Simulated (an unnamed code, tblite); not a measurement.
Forces on methyldiphenylsulfonium chloride (C13H13ClS) at its r2SCAN-D4/def2-SVP geometry. Total charge 0; singlet.

The xTB rows come from tblite.

GFN2-xTB (tblite), largest force 0.70 eV/Å:

```xyz
28
positions Å, forces eV/Å
C     1.031    0.286   -2.381   -0.033    0.157    0.167
S     0.660   -0.999   -1.145   -0.164   -0.139   -0.212
C     1.404   -0.024    0.274    0.115    0.083    0.140
C     0.902    1.199    0.733    0.208   -0.240    0.038
C     1.558    1.860    1.773    0.123   -0.224   -0.027
C     2.705    1.301    2.351   -0.168   -0.083   -0.197
C     3.196    0.077    1.891   -0.198    0.033   -0.119
C     2.543   -0.592    0.848   -0.025    0.296    0.179
C    -1.060   -0.757   -0.651   -0.286    0.168    0.039
C    -1.399   -1.135    0.651   -0.304    0.138   -0.098
C    -2.725   -0.994    1.072    0.100    0.070   -0.178
C    -3.684   -0.466    0.204    0.236   -0.002   -0.115
C    -3.324   -0.096   -1.097    0.089   -0.139    0.100
C    -2.010   -0.256   -1.542   -0.041   -0.166    0.278
H     0.477    1.201   -2.133    0.208   -0.358   -0.198
H     0.740   -0.156   -3.343    0.140    0.250    0.316
H     2.113    0.462   -2.306   -0.422   -0.053   -0.159
H    -0.005    1.627    0.294    0.403   -0.194    0.178
H     1.171    2.816    2.138    0.172   -0.425   -0.164
H     3.213    1.822    3.168   -0.223   -0.223   -0.365
H     4.088   -0.364    2.346   -0.393    0.200   -0.200
H     2.918   -1.554    0.483   -0.207    0.476    0.148
H    -0.641   -1.529    1.334   -0.314    0.150   -0.342
H    -3.002   -1.298    2.085    0.104    0.135   -0.442
H    -4.719   -0.351    0.537    0.450   -0.049   -0.146
H    -4.077    0.298   -1.785    0.311   -0.172    0.314
H    -1.736   -0.062   -2.581   -0.110   -0.017    0.496
Cl   -0.337   -2.317   -3.215    0.231    0.328    0.571
```

PBE-D4/def2-TZVP (unnamed code), largest force 0.13 eV/Å:

```
C -0.041 -0.023 0.036
S -0.065 0.105 0.033
C -0.054 -0.054 -0.077
C 0.030 -0.017 -0.004
C -0.016 -0.007 -0.017
C 0.003 -0.006 0.005
C 0.008 -0.008 -0.001
C -0.006 0.028 0.009
C 0.009 0.039 -0.013
C -0.021 0.016 -0.014
C 0.017 -0.015 -0.004
C 0.006 0.005 -0.008
C -0.006 -0.008 -0.016
C 0.021 -0.002 0.074
H 0.047 -0.054 -0.036
H 0.034 0.093 0.059
H -0.063 -0.006 -0.010
H 0.083 -0.045 0.044
H 0.030 -0.076 -0.029
H -0.039 -0.042 -0.065
H -0.072 0.033 -0.036
H -0.036 0.079 0.028
H -0.068 0.041 -0.065
H 0.020 0.025 -0.083
H 0.081 -0.010 -0.025
H 0.061 -0.035 0.058
H -0.033 0.009 0.101
Cl 0.070 -0.066 0.055
```

PBE0-D4/def2-TZVP (unnamed code), largest force 0.82 eV/Å:

```
C -0.089 -0.129 0.060
S -0.119 0.731 0.357
C 0.005 -0.137 -0.078
C 0.183 -0.088 0.075
C 0.046 -0.200 -0.106
C -0.088 -0.128 -0.158
C -0.164 0.090 -0.076
C -0.094 0.208 0.060
C -0.144 0.028 0.023
C -0.177 0.104 -0.168
C 0.101 0.045 -0.193
C 0.221 -0.015 -0.092
C 0.140 -0.089 0.114
C -0.015 -0.091 0.273
H 0.163 -0.276 -0.078
H 0.102 0.200 0.285
H -0.309 -0.064 -0.017
H 0.303 -0.153 0.151
H 0.124 -0.313 -0.121
H -0.162 -0.169 -0.263
H -0.291 0.142 -0.148
H -0.127 0.315 0.120
H -0.249 0.131 -0.230
H 0.087 0.102 -0.330
H 0.333 -0.038 -0.106
H 0.243 -0.135 0.227
H -0.099 -0.036 0.356
Cl 0.080 -0.035 0.061
```

Wall times with 28 atoms in the input: PBE-D4/def2-TZVP single point in the unnamed code, 16 s on 4 threads; PBE0-D4/def2-TZVP single point in the unnamed code, 43 s on 4 threads. They ran on Arm Neoverse V2. The hosts were shared, and the unnamed code was a development build.
